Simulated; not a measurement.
Relaxation of GaBr2 (multiplicity 2). Method: PBE0/def2-TZVP, unrestricted.

Input:
```yaml
crystal:
  periodic: [false, false, false]
  atoms:
    - { symbol: Ga, position_ang: [0.7554, 0.3703, 0.2442] }
    - { symbol: Br, position_ang: [-0.6783, 1.3459, -1.4357] }
    - { symbol: Br, position_ang: [-0.0771, -1.7162, 1.1915] }
basis:
  gaussian: { orbitals: def2-TZVP }
hamiltonian:
  xc: pbe0
magnetization:
  spin_polarized: true
  initial_magnetization: 1
relax:
  f_tol: 0.004
  max_steps: 150
  escape_saddle: false
```

Output:

```
[...]
integrals: 0.11 GiB planned
1023 factors; integrals over basis functions are off by at most 2.6e-4 eV
mean field: 1.94 GiB planned
mean field evaluation 1: about -192448.6109 eV, gradient 1.7e1 eV
mean field evaluation 2: about -192447.1164 eV, gradient 2.7e1 eV
mean field evaluation 4: about -192449.8554 eV, gradient 5.1e-1 eV
mean field evaluation 8: about -192449.8885 eV, gradient 5.9e-2 eV
mean field evaluation 16: about -192449.8886 eV, gradient 1.4e-4 eV
mean field -192449.88857589 eV, -7072.4029579442 hartree, gradient 1.6e-5 eV, S^2 0.755321; 0 other end points of the search recorded, 0 dependent functions left out
the calculation of the forces begins
reference -192449.88860058 eV, -7072.4029588515 hartree; 51, 50 occupied and 93, 94 virtual orbitals, 1023 factors
relax step   1: F+E_penalty+E_count = -192449.88857589 eV  Δ(F+E_penalty+E_count) = +0.000e0 eV  max|allowed force component| = 1.036e0 eV/Å  Δτ_max = 0.0000 Å  (35 SCF iters, accepted)
these checks for a lower state are left out or cut short: starts, cluster_reference, orbital_swaps, neighbouring_geometries, increment
integrals: 0.11 GiB planned
1023 factors; integrals over basis functions are off by at most 2.7e-4 eV
mean field: 1.92 GiB planned
mean field -192450.01979463 eV, -7072.4077801441 hartree, gradient 1.7e-5 eV, S^2 0.753926; 0 other end points of the search recorded, 0 dependent functions left out
the calculation of the forces begins
reference -192450.01981905 eV, -7072.4077810415 hartree; 51, 50 occupied and 93, 94 virtual orbitals, 1023 factors
relax step   2: F+E_penalty+E_count = -192450.01979463 eV  Δ(F+E_penalty+E_count) = -1.312e-1 eV  max|allowed force component| = 8.241e-2 eV/Å  Δτ_max = 0.1116 Å  (35 SCF iters, accepted)
these checks for a lower state are left out or cut short: starts, cluster_reference, orbital_swaps, neighbouring_geometries, increment
integrals: 0.11 GiB planned
1023 factors; integrals over basis functions are off by at most 2.7e-4 eV
mean field: 1.92 GiB planned
mean field evaluation 32: about -192450.0203 eV, gradient 6.5e-4 eV
mean field -192450.02025121 eV, -7072.4077969232 hartree, gradient 1.1e-5 eV, S^2 0.753984; 0 other end points of the search recorded, 0 dependent functions left out
the calculation of the forces begins
reference -192450.02027566 eV, -7072.4077978215 hartree; 51, 50 occupied and 93, 94 virtual orbitals, 1023 factors
relax step   3: F+E_penalty+E_count = -192450.02025121 eV  Δ(F+E_penalty+E_count) = -4.566e-4 eV  max|allowed force component| = 2.367e-3 eV/Å  Δτ_max = 0.0053 Å  (31 SCF iters, accepted)
integrals: 0.11 GiB planned
1023 factors; integrals over basis functions are off by at most 2.7e-4 eV
mean field: 1.92 GiB planned
mean field -192450.02025121 eV, -7072.4077969232 hartree, gradient 1.1e-5 eV, S^2 0.753984; 1 other end points of the search recorded, 0 dependent functions left out
the calculation of the forces begins
reference -192450.02027566 eV, -7072.4077978215 hartree; 51, 50 occupied and 93, 94 virtual orbitals, 1023 factors
Total energy: -192450.02027566 eV, -7072.4077978215 hartree
Atom 0 at     0.663541     0.319276     0.218849 Å, force    -0.001632     0.000030    -0.001129 eV/Å
Atom 1 at    -0.629939     1.346861    -1.403581 Å, force     0.001458    -0.001900     0.002367 eV/Å
Atom 2 at    -0.033602    -1.666136     1.184732 Å, force     0.000174     0.001871    -0.001238 eV/Å
Dipole moment:     0.276556     0.132991     0.091271 e Å
```

Vibrations at the relaxed geometry, end of the output:

```
these checks for a lower state are left out or cut short: stability, starts, cluster_reference, orbital_swaps, neighbouring_geometries, increment
integrals: 0.11 GiB planned
1023 factors; integrals over basis functions are off by at most 2.7e-4 eV
mean field: 1.92 GiB planned
mean field -192450.02024825 eV, -7072.4077968144 hartree, gradient 1.4e-6 eV, S^2 0.753986; 0 other end points of the search recorded, 0 dependent functions left out
the calculation of the forces begins
reference -192450.02027270 eV, -7072.4077977127 hartree; 51, 50 occupied and 93, 94 virtual orbitals, 1023 factors
Total energy: -192450.02027568 eV, -7072.4077978224 hartree
Atom 0 at     0.663541     0.319276     0.218849 Å, force    -0.001632     0.000038    -0.001134 eV/Å
Atom 1 at    -0.629939     1.346861    -1.403581 Å, force     0.001461    -0.001903     0.002370 eV/Å
Atom 2 at    -0.033602    -1.666136     1.184732 Å, force     0.000171     0.001865    -0.001236 eV/Å
Dipole moment:     0.276556     0.132992     0.091271 e Å
Vibrations: 76.96 249.92 313.33 cm⁻¹, zero-point energy 0.039688 eV
```

Outcome: the intended bonds are there, in a shape that is bent, 120°; minimum. No other multiplicity that converged ends lower. <S²> = 0.75. Bonds are judged by distance (1.2 times the sum of covalent radii, 1.32 for bridging hydrogen, 1.5 where pieces are held stiffly; atoms across a flat four-ring of two O, N, S or halogen bridges, and doubly bridged s-block atoms, are not joined).
